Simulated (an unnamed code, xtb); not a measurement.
# C7H6: 4 structures ranked

4 gas-phase structures of C7H6, from a drawn sample of its isomers (lower ones may exist). Each was relaxed with GFN2-xTB:

A. `C#CC1(C#C)CC1`, a singlet
B. `C#CC1=CC=CC1`, a singlet
C. `C=C=C=CC#CC`, a singlet
D. `C#CC1=CCC=C1`, a singlet

Task: Which do you expect lowest at r2SCAN-D4/def2-SVP//GFN2-xTB, and how would the others follow?

Result: Calculated order at r2SCAN-D4/def2-SVP//GFN2-xTB: B (0.0), D (10.4), C (150.3), A (217.1) kJ/mol.

Energies above the lowest of each column, in kJ/mol; the last columns are at r2SCAN-D4/def2-SVP geometries and were run for some of them only (a dash: not run or not comparable):

| structure | GFN2-xTB | HF/STO-3G | r2SCAN-D4/def2-SVP//GFN2-xTB | r2SCAN-D4/def2-SVP | CCSD(T)/def2-SVP + ΔMP2/def2-TZVPP |
| --- | --- | --- | --- | --- | --- |
| B | 0.0 | 0.0 | 0.0 | 0.0 | 0.0 |
| D | 7.7 | 2.6 | 10.4 | 10.3 | 4.9 |
| C | 158.4 | 239.6 | 150.3 | 151.1 | 161.7 |
| A | 161.3 | 197.8 | 217.1 | – | – |

Every level run on B puts it lowest or level with the lowest. Frequencies (GFN2-xTB) were run for B, C, D alone. ΔMP2 is the change of the MP2 energy from the smaller to the larger basis.

Over these structures GFN2-xTB departs from r2SCAN-D4/def2-SVP//GFN2-xTB by 21.6 kJ/mol on average once a common shift is removed. The r2SCAN-D4/def2-SVP//GFN2-xTB energy: about 1.9 s on a shared host (unnamed code, xtb 6.7.1).

Hardware for the timed run behind this: 2 threads of Intel Xeon at 2.7 GHz. The machine was shared with other jobs. The unnamed code was a development build.
